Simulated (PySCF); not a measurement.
H$_{8}$Al$_{2}$N$_{2}$, singlet, at a GFN2-xTB geometry (such geometries of metal compounds can be far from the true shape); BLYP/STO-3G (PySCF).

Input for PySCF:
```python
from pyscf import gto, scf, dft

mol = gto.Mole()
mol.atom = '''
    Al    1.399493   -0.054265   -0.082748
    Al   -1.401114    0.052967   -0.049454
    N     0.053378    1.372656    0.069067
    H     0.076608    2.174809   -0.560434
    H     0.079746    1.767903    1.014101
    H     2.233194   -0.072631    1.225117
    H     2.028186   -0.092765   -1.492921
    N    -0.051338   -1.371023    0.097289
    H    -0.089804   -2.185373   -0.515584
    H    -0.054429   -1.747634    1.050264
    H    -2.202497    0.097205    1.277850
    H    -2.064208    0.063927   -1.444270
'''
mol.basis = 'sto-3g'
mol.charge = 0
mol.spin = 0
mol.verbose = 4
mol.build()

mf = dft.RKS(mol)
mf.xc = 'blyp'
mf.kernel()
mf.analyze()
```

The log (banner, timings and long lists left out):

```
PySCF version 2.14.0

[INPUT] verbose = 4
[INPUT] num. atoms = 12
[INPUT] num. electrons = 48
[INPUT] charge = 0
[INPUT] spin (= nelec alpha-beta = 2S) = 0
[INPUT] symmetry False subgroup None
[INPUT] Mole.unit = angstrom
[INPUT] Symbol           X                Y                Z      unit          X                Y                Z       unit  Magmom
[...]
nuclear repulsion = 219.409070555026
number of shells = 24
number of NR pGTOs = 108
number of NR cGTOs = 36
basis = sto-3g
ecp = {}

******** <class 'pyscf.dft.rks.RKS'> ********
method = RKS
initial guess = minao
damping factor = 0
level_shift factor = 0
DIIS = <class 'pyscf.scf.diis.CDIIS'>
diis_start_cycle = 1
diis_space = 8
diis_damp = 0
SCF conv_tol = 1e-09
SCF conv_tol_grad = None
SCF max_cycles = 50
direct_scf = True
direct_scf_tol = 1e-13
XC library pyscf.dft.libxc version 7.1.2
    S. Lehtola, C. Steigemann, M. J. T. Oliveira, and M. A. L. Marques,  SoftwareX 7, 1–5 (2018)
XC functionals = blyp
    A. D. Becke,  Phys. Rev. A 38, 3098 (1988)
    C. Lee, W. Yang, and R. G. Parr,  Phys. Rev. B 37, 785 (1988)
    B. Miehlich, A. Savin, H. Stoll, and H. Preuss,  Chem. Phys. Lett. 157, 200 (1989)
radial grids:
    Treutler-Ahlrichs [JCP 102, 346 (1995); DOI:10.1063/1.469408] (M4) radial grids

becke partition: Becke, JCP 88, 2547 (1988); DOI:10.1063/1.454033
pruning grids: <function nwchem_prune>
grids dens level: 3
symmetrized grids: False
atomic radii adjust function: <function treutler_atomic_radii_adjust>
small_rho_cutoff = 0
Set gradient conv threshold to 3.16228e-05
Initial guess from minao.
tot grids = 144632
init E= -591.608907307439
[...]
cycle= 1 E= -591.766480299487  delta_E= -0.158  |g|= 0.683  |ddm|= 3.81
[...]
cycle= 2 E= -591.635277462974  delta_E= 0.131  |g|= 0.982  |ddm|= 2.01
[...]
cycle= 3 E= -591.908173875511  delta_E= -0.273  |g|= 0.0652  |ddm|= 1.24
[...]
cycle= 4 E= -591.909910747864  delta_E= -0.00174  |g|= 0.0188  |ddm|= 0.158
[...]
cycle= 5 E= -591.910042224939  delta_E= -0.000131  |g|= 0.00201  |ddm|= 0.0314
[...]
cycle= 6 E= -591.910043933604  delta_E= -1.71e-06  |g|= 0.000172  |ddm|= 0.00388
[...]
cycle= 7 E= -591.910043944382  delta_E= -1.08e-08  |g|= 9.14e-06  |ddm|= 0.00027
[...]
cycle= 8 E= -591.910043944424  delta_E= -4.18e-11  |g|= 2.27e-06  |ddm|= 2.63e-05
[...]
Extra cycle  E= -591.910043944426  delta_E= -2.5e-12  |g|= 1.77e-06  |ddm|= 9.29e-06
converged SCF energy = -591.910043944426
**** SCF Summaries ****
Total Energy =                        -591.910043944426434
Nuclear Repulsion Energy =             219.409070555025608
One-electron Energy =                -1259.782291307992409
Two-electron Energy =                  448.463176808540368
Two-electron Coulomb Energy =          502.717150669476098
DFT Exchange-Correlation Energy =      -54.253973860935723
HOMO-LUMO gap [eV] =                    10.251941071560880
**** MO energy ****
[...]
 ** Mulliken pop on meta-lowdin orthogonal AOs  **
 ** Mulliken pop  **
[...]
 ** Mulliken atomic charges  **
charge of    0Al =      0.58321
charge of    1Al =      0.58321
charge of    2N =     -0.35958
charge of    3H =      0.12406
charge of    4H =      0.12096
charge of    5H =     -0.23901
charge of    6H =     -0.22964
charge of    7N =     -0.35958
charge of    8H =      0.12406
charge of    9H =      0.12096
charge of   10H =     -0.23900
charge of   11H =     -0.22964
Dipole moment(X, Y, Z, Debye):  0.00726,  0.00582,  0.59198
```
